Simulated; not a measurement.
Program: an electronic-structure code. Geometries: PBE0-D4/def2-TZVP. ΔE: electronic, gas phase. CCSD(T)/CBS is the MP2 limit (def2-TZVPP, def2-QZVPP) plus CCSD(T) − MP2 in def2-TZVPP, frozen cores. This one scheme is used for every species. Functionals use def2-TZVPP. Each species was taken in one conformer, which may not be the lowest.

`B[SiH2]OCC` + `OBF` → `B[SiH2]OBF` + `CCO`  (ligand exchange at the Si–O bond)

```json
{"level": "r2SCAN0-D4", "ΔE (kJ/mol)": "2.1"}
{"level": "PBE", "ΔE (kJ/mol)": "2.8"}
{"level": "MP2/def2-SVP", "ΔE (kJ/mol)": "9.2"}
{"level": "CCSD(T)/def2-TZVPP", "ΔE (kJ/mol)": "2.8"}
```

**Question.** What does CCSD(T)/CBS give? (Best estimate.)

**Answer.** The program gave: +2.0 kJ/mol. The listed levels differ from it by 0.1, 0.8, 7.2, 0.8 kJ/mol.

Largest T1 diagnostic among the species: 0.013.

At CCSD(T), def2-SVP lies +6.5 kJ/mol from the extrapolated value and def2-TZVPP +0.8 kJ/mol. Leaving LDA and LC-ωPBE aside and taking each functional with its dispersion term where it has one, the values, not all of them listed here, spread over 5.0 kJ/mol, from BHLYP-D4 to revPBE-D4. LDA lies +3.7 kJ/mol from PBE without D4. In def2-TZVPP, CCSD(T) changes the Hartree–Fock value by +7.0 kJ/mol (the triples alone add +1.4 kJ/mol) and MP2 changes it by +8.2 kJ/mol.

CCSD(T)/CBS has its own doubt, a few kJ/mol and more with outer-core shells, so smaller differences from it don't rank the levels.

Wall times of runs on species here (5 to 14 atoms): revPBE-D4/def2-TZVPP single point (4 runs), 1.4 to 2.7 s each; CCSD(T)/def2-SVP single point (4 runs), 1.2 to 9 s each; PBE0-D4/def2-TZVP relaxation (4 runs), 14 to 59 s each; CCSD(T)/def2-TZVPP single point (4 runs), 9.5 s to 5.1 min each. They ran on 2 to 4 threads of Arm Neoverse N1 (where recorded). Some hosts were shared, so the times are rough. The program was a development build.
